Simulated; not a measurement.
Born–Oppenheimer molecular dynamics of CH6BFSSi (11 atoms, charge 0, multiplicity 1). It starts at the highest image of a converged band. Of that band: Neighbouring images differ by up to 1.9 eV, so the band resolves the path poorly. A vibrational analysis at the climbing image gives one clearly imaginary mode, 732i cm⁻¹, and a faint second one (25i cm⁻¹) that may be numerical noise or a soft torsion: probably a first-order saddle point.

These are results of RKS r2SCANh-D4/def2-SVP, not measurements.

```yaml
ensemble: NVE (velocity Verlet)
time_step: 0.5 fs
steps_asked: 200
starting_velocities_drawn_for: 100 K
seed: 11073
```

First frame:

```xyz
11
Properties=species:S:1:pos:R:3
B -0.733 1.594 1.371
C -0.350 0.584 0.249
S 0.890 -0.683 0.699
Si 0.642 -1.926 -1.407
F 0.651 -0.648 -2.434
H -0.245 1.568 2.471
H -1.550 2.439 1.096
H 0.021 1.160 -0.618
H -1.268 0.099 -0.138
H -0.057 -1.827 0.093
H 2.063 -2.417 -1.361
```

How far do the bonds stretch over the last three quarters of this one trajectory? (Pairs bonded in most of those frames.)


```csv
bond,mean (Å),spread (Å),shortest,longest
B1–C2,1.559,0.021,1.53,1.60
B1–H6,1.206,0.018,1.18,1.24
B1–H7,1.208,0.013,1.18,1.23
C2–S3,1.833,0.026,1.79,1.89
C2–H8,1.102,0.005,1.09,1.11
C2–H9,1.112,0.008,1.09,1.13
S3–Si4,2.211,0.162,1.97,2.48
Si4–F5,1.635,0.010,1.62,1.65
Si4–H10,1.573,0.115,1.36,1.79
Si4–H11,1.530,0.067,1.42,1.68
```

Mean temperature of the second half: 1121 K. The conserved energy stayed within 0.31 meV per atom of its start (net change -0.17 meV per atom), so the integration is sound. The kinetic energy rose, since the run started high on the potential surface and went downhill. A run of 0.1 ps of so small a system gives no equilibrium averages. The orbitals stay closed-shell, which can raise the energy where a bond breaks towards radicals; this wasn't checked here.

Run time: 8.3 min on 2 threads of Intel(R) Xeon(R) Platinum 8488C (Sapphire Rapids), on a shared host, peak memory 0.28 GiB.
